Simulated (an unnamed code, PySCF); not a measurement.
Constitutional and geometric isomers with formula H3BSi2. All species are isolated molecules in the gas phase. Strings in code marks are SMILES.

Quantity: electronic energy of isomers of H3BSi2 relative to `B1[SiH]=[SiH]1`, in kcal/mol.

Level 1: PBE/cc-pVTZ // PBE0-D3(BJ)/def2-TZVP (unnamed code)
Level 2: B3LYP/6-31G* // PBE0-D3(BJ)/def2-TZVP (PySCF)
Level 3: PBE/6-31G* // PBE0-D3(BJ)/def2-TZVP (PySCF)
Level 4: HF/STO-3G // PBE0-D3(BJ)/def2-TZVP (PySCF)

```
species            level 2  level 3  level 4
-----------------  -------  -------  -------
`B1=[SiH][SiH2]1`     32.5     31.9     51.5
```

**Question.** What does level 1 give for each?

**Answer.** 
- `B1=[SiH][SiH2]1`: 32.1
